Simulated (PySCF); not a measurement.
## Telling isomers of C10H15N apart by NMR

One computed conformer, equivalent nuclei averaged, non-relativistic, isolated molecule. B3LYP/pcJ-1 coupling constants (spin–dipole term left out of most H,H and C,H couplings); PBE0-D3(BJ)/def2-SVP geometry; PBE0/pcSseg-1 with gauge-including orbitals; PySCF 2.14.

Chemical shifts δ = σref − σ; 1H (σref 31.27) and 13C (σref 184.41) vs TMS, all at this level. Multiplet labels drop J under 1 Hz and among equivalent protons, and merge close values. Unscaled 3J(H,H) run several per cent high. Shifts are as computed. Against solution values, carbons near 30 ppm lie about +2 ppm off and those near 130 ppm about +5 ppm (rms about the fit 1.9 ppm; single classes can miss by 10 ppm). Of 1328 compounds with measured shifts, 309 miss one by over three times the rms of a fit or turn the order of signals round; such compounds aren't used in these exercises. Signals without a measured value on file couldn't be tested in this way; 1H shifts scatter by 0.2 ppm about their fit, and single ones miss by 0.5 ppm.

(1) Tabulate the signals of `Cc1cccc(C)c1N(C)C`, `CCN(C)c1ccc(C)cc1` and their relative energies.

(2) What is the quickest way to tell Cc1cccc(C)c1N(C)C from CCN(C)c1ccc(C)cc1?

Results:

(1) 
```json
{"SMILES": "Cc1cccc(C)c1N(C)C", "carbon types": "3×C 3×CH 4×CH3", "δC": "154.9, 142.2, 133.8, 129.9, 41.8, 21.3", "δH": "7.12 (m, 2H), 7.06 (m, 1H), 2.69 (s, 6H), 2.25 (s, 6H)", "E rel. (kcal/mol)": "4.8"}
{"SMILES": "CCN(C)c1ccc(C)cc1", "carbon types": "2×C 4×CH 1×CH2 3×CH3", "δC": "148.2, 135.6, 127.5, 113.8, 47.9, 38.6, 21.9, 11.5", "δH": "7.13 (d, 2H), 6.42 (d, 2H), 3.25 (q, 2H), 2.86 (s, 3H), 2.25 (s, 3H), 1.03 (t, 3H)", "E rel. (kcal/mol)": "0.0"}
```

Energies are electronic energies at PBE0/pcSseg-1 on these geometries, without zero-point or thermal terms, each for the one conformer computed, which needn't be the lowest.

(2) Count the carbon signals: 6 against 8. The first has an aromatic carbon bearing nitrogen (C) at 154.9 ppm, the second an sp3 CH2 bonded to N at 47.9 ppm. Their most deshielded carbons lie at 154.9 and 148.2 ppm.

Wall-clock times with 26 atoms in the input: PBE0/pcSseg-1 NMR shielding (2 runs), 35 to 82 s each; B3LYP/pcJ-1 indirect spin-spin coupling (2 runs), 1.8 to 4.2 min each. They ran on 2 threads of AMD EPYC or AMD EPYC 7B13. This isn't a like-for-like benchmark. The hosts were shared, so the times are rough.
